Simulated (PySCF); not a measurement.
# Two-component Hartree-Fock for Rn (radon, neutral)

Start: [Rn]. Calculated with PySCF 2.14 in x2c-TZVPall-2c: generalised Hartree-Fock with the X2C-1e Hamiltonian and a Gaussian nucleus; one run each with spin-orbit coupling (SO) switched off, then screened by Boettger's factors.

```csv
spinor shell,electrons,"ε, spin-free (eV)","ε, screened SO (eV)",weight of nominal j (screened SO),"rms radius, screened SO (bohr)"
1s1/2,2,-98983.1,-98931.1,1.000,0.0169
2s1/2,2,-18191.9,-18175.4,1.000,0.0683
2p1/2,2,-15456.0,-17460.8,1.000,0.0575
2p3/2,4,-15456.0,-14706.2,1.000,0.0663
3s1/2,2,-4539.5,-4534.0,1.000,0.174
3p1/2,2,-3755.0,-4211.1,1.000,0.166
3p3/2,4,-3755.0,-3580.1,1.000,0.183
3d3/2,4,-2985.5,-3062.1,1.000,0.160
3d5/2,6,-2985.5,-2930.3,1.000,0.165
4s1/2,2,-1124.5,-1122.6,1.000,0.379
4p1/2,2,-863.45,-979.27,1.000,0.381
4p3/2,4,-863.45,-818.50,1.000,0.416
4d3/2,4,-568.78,-586.41,1.000,0.421
4d5/2,6,-568.78,-555.63,1.000,0.431
4f5/2,6,-246.87,-249.99,1.000,0.440
4f7/2,8,-246.87,-242.92,1.000,0.443
5s1/2,2,-229.07,-228.58,1.000,0.821
5p1/2,2,-150.20,-174.12,1.000,0.872
5d3/2,4,-57.011,-59.712,1.000,1.13
5d5/2,6,-57.011,-54.844,1.000,1.17
6s1/2,2,-29.164,-29.097,1.000,2.04
6p1/2,2,-11.581,-14.610,1.000,2.41
6p3/2,4,-11.581,-10.408,1.000,2.75
```

(1) Where does 5p3/2 lie, and what is the 5p spin-orbit splitting (screened SO)?

```json
{"quantity": "E (hartree)", "spin-free": "-23536.93234", "screened SO": "-23589.50257"}
{"quantity": "M_J", "spin-free": "0", "screened SO": "0"}
{"quantity": "⟨J²⟩", "spin-free": "0.000", "screened SO": "0.000"}
{"quantity": "⟨L²⟩", "spin-free": "0.000", "screened SO": "0.320"}
{"quantity": "⟨S²⟩", "spin-free": "0.000", "screened SO": "0.320"}
```

Breit and QED terms are absent; they matter most for the inner s and p1/2 levels.

Densities and radii are taken from the X2C orbitals without a picture-change correction, which distorts them close to the nucleus.

Without spin-orbit coupling the j labels of p, d and f shells carry no meaning; the spin-free column gives the mean over the occupied spinors of each nl shell.

Answers

(1) At -140.72 eV, 33.401 eV above 5p1/2.
